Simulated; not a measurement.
Stepwise reaction of `CN([SiH3])[SiH2]O` with hydrogen fluoride, as a gas-phase model of exchange steps in deposition or etching. ΔE in kJ/mol.

Computed with an electronic-structure code on PBE0-D4/def2-TZVP structures; ΔE is electronic, products minus reactants. CBS: MP2 limit from def2 TZ/QZ plus the TZ coupled-cluster correction, frozen cores. This one scheme is used for every species. DFT in def2-TZVPP. B3LYP here is the variant with VWN-RPA as its local correlation; programs differ in this. Each species was taken in one conformer, which may not be the lowest.

| step | reaction | PBE-D4 | B3LYP-D4 | ωB97M-V | CCSD(T)/CBS |
| --- | --- | --- | --- | --- | --- |
| 1 | `CN([SiH3])[SiH2]O` + H–F → `CN([SiH2]O)[SiH2]F` + H₂ | -130.3 | -139.0 | -139.9 | -136.6 |

Task: Give the row of step 2, `CN([SiH2]O)[SiH2]F` + H–F → `CN([SiH2]O)[SiH](F)F` + H₂. (Best estimate.)

Result: The calculation gave: 
| step | reaction | PBE-D4 | B3LYP-D4 | ωB97M-V | CCSD(T)/CBS |
| --- | --- | --- | --- | --- | --- |
| 2 | `CN([SiH2]O)[SiH2]F` + H–F → `CN([SiH2]O)[SiH](F)F` + H₂ | -130.4 | -139.4 | -140.7 | -137.0 |

Task: By hand: ΔE of the 2 steps together at CCSD(T)/CBS.

Result: (-136.6) + (-137.0) = -273.6 kJ/mol, or -136.8 kJ/mol a step.

In ΔE the steps differ by no more than 0.4 kJ/mol. All are downhill at CCSD(T)/CBS. PBE-D4 differs from CCSD(T)/CBS by 6.3 to 6.6 kJ/mol a step. Isolated molecules leave out the surface, adducts and barriers. Largest T1 diagnostic: 0.012.

Wall times of runs on species here (2 to 14 atoms): B97M-V/def2-TZVPP single point (3 runs), 0.15 to 7.5 s each on 2 threads, plus one NVIDIA H100 GPU for one of the runs; PBE0-D4/def2-TZVP relaxation (5 runs), 0.15 s to 2.4 min each on 2 threads, plus one NVIDIA H100 GPU for 3 of the runs. The processor was AMD EPYC 7R13 (where recorded). Some hosts and some GPUs were shared, and the program was a development build.
